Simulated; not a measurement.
An input meant for [Al(OH)4]- (AlO4H4⁻) (charge -1, singlet).

```yaml
crystal:
  periodic: [false, false, false]
  atoms:
    - {symbol: Al, position_ang: [-0.000033, -0.000073, 0.000071]}
    - {symbol: O, position_ang: [0.005254, 0.072688, 1.070666]}
    - {symbol: H, position_ang: [-0.529464, 0.356682, 1.273797]}
    - {symbol: O, position_ang: [1.204819, -0.039296, -0.289486]}
    - {symbol: H, position_ang: [1.378215, 0.250374, 0.116579]}
    - {symbol: O, position_ang: [-0.687144, 0.968291, -0.396720]}
    - {symbol: H, position_ang: [-1.000977, 0.838852, -0.838038]}
    - {symbol: O, position_ang: [-0.449086, -1.014067, -0.440913]}
    - {symbol: H, position_ang: [-0.077310, -1.505008, -0.625305]}
basis:
  gaussian: {orbitals: "6-31++G**"}
total_charge: -1
hamiltonian: {xc: {name: wB97X-V}}
scf: {omitted_lower_state_checks: [starts]}
output: {forces: true}
```

```sh
$ dft run in.yaml --threads 4 --pin off --events-out ev --progress --plain --max-ram 3916MiB
```

Shortened log:

```
Functional definition: wB97X-V
1101 factors; their error is unknown
284 factors; integrals over basis functions are off by at most 5.3e-6 eV
mean field evaluation 1: about -14735.7699 eV, gradient 1.2e2 eV
mean field evaluation 2: about -14719.6186 eV, gradient 1.5e2 eV
mean field evaluation 4: about -14755.9048 eV, gradient 5.8e0 eV
mean field evaluation 8: about -14755.9950 eV, gradient 2.6e-1 eV
mean field evaluation 16: about -14755.9951 eV, gradient 6.4e-5 eV
mean field -14755.99511020 eV, -542.2728183273 hartree, gradient 6.4e-5 eV, S^2 0.000000; 0 other end points of the search recorded, 0 dependent functions left out
reference -14755.99510666 eV, -542.2728181970 hartree; 25, 25 occupied and 98, 98 virtual orbitals, 1101 factors
Total energy: -14755.99510666 eV, -542.2728181970 hartree
Atom 0 at    -0.000033    -0.000073     0.000071 Å, force     1.431210     8.994413   -65.140319 eV/Å
Atom 1 at     0.005254     0.072688     1.070666 Å, force    47.907370   -17.512195   102.046870 eV/Å
Atom 2 at    -0.529464     0.356682     1.273797 Å, force   -49.689730    26.702471    22.132566 eV/Å
Atom 3 at     1.204819    -0.039296    -0.289486 Å, force     6.616846   -75.229002  -119.470488 eV/Å
Atom 4 at     1.378215     0.250374     0.116579 Å, force    48.829190    75.503327   105.745181 eV/Å
Atom 5 at    -0.687144     0.968291    -0.396720 Å, force    35.330301    63.575215    70.507309 eV/Å
Atom 6 at    -1.000977     0.838852    -0.838038 Å, force   -64.305706   -23.962225   -89.559015 eV/Å
Atom 7 at    -0.449086    -1.014067    -0.440913 Å, force   -58.668774   -12.148232    -8.921680 eV/Å
Atom 8 at    -0.077310    -1.505008    -0.625305 Å, force    32.549292   -45.923773   -17.340423 eV/Å
Dipole moment:    -0.185258    -0.048587    -0.037224 e Å
Checks for a lower state left out: starts
```

In this input the geometry is squeezed to about two thirds of its size. Self-consistency was reached. The result belongs to that input, not to the species as meant.

The 6-31G sets use Cartesian d functions.

Timing: the run behind this (9 atoms in its input) took 6 s on 4 threads of Arm Neoverse V1. The host was shared, so the time is rough. The program was a development build.
